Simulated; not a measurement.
Consider the redistribution: `OC[SiH2][SiH3]` + `FCN[SiH2]F` → `OC[SiH2]F` + `F[SiH2]NC[SiH3]`.

Computed with an electronic-structure code on PBE0-D4/def2-TZVP structures; ΔE is electronic, products minus reactants. CBS: MP2 limit from def2 TZ/QZ plus the TZ coupled-cluster correction, frozen cores. DFT in def2-TZVPP. Each species was taken in one conformer, which may not be the lowest.

(1) Is it downhill or uphill in electronic energy at CCSD(T)/CBS, and by how much? (Estimate.)

(2) What do these levels give: ωB97M-V, PBE, r2SCAN, PBE0, HF/def2-TZVPP, CCSD/def2-TZVPP, CCSD(T)/def2-TZVPP, HF/def2-QZVPP, MP2/def2-QZVPP, SCS-MP2/def2-QZVPP, HF/CBS(def2), CCSD/CBS(def2)? (An estimate is asked.)

Largest T1 diagnostic among the species: 0.012.

Answers

(1) Computed: Downhill: ΔE = -40.2 kcal/mol.

(2) Computed: ωB97M-V -39.7, PBE -32.1, r2SCAN -36.6, PBE0 -34.3, HF/def2-TZVPP -39.7, CCSD/def2-TZVPP -39.1, CCSD(T)/def2-TZVPP -38.6, HF/def2-QZVPP -40.4, MP2/def2-QZVPP -43.2, SCS-MP2/def2-QZVPP -42.5, HF/CBS(def2) -40.5, CCSD/CBS(def2) -40.7 kcal/mol.

The D4 term adds −1.2 kcal/mol with B3LYP and −0.6 kcal/mol with PBE0; it sums over pairs of atoms, weighted by their polarisabilities, and B3LYP, whose exchange is more repulsive, gets the larger term. From PBE to PBE0 (25 % exact exchange), in def2-TZVPP and without D4, ΔE moves by −2.1 kcal/mol.

B3LYP here is the variant with VWN-RPA as its local correlation; programs differ in this.

Wall times of runs on species here (9 to 13 atoms): PBE0-D4/def2-TZVPP single point (4 runs), 2.2 to 3.2 s each on 2 to 4 threads; B97M-V/def2-TZVPP single point, 12 s on 2 threads; PBE0-D4/def2-TZVP relaxation (4 runs), 19 to 35 s each on 2 to 4 threads; PBE0-D4/def2-TZVP vibrational analysis, 2.2 min on 2 threads. They ran on various AMD EPYC, Arm Neoverse and Intel Xeon processors. The hosts were shared, and the program was a development build.
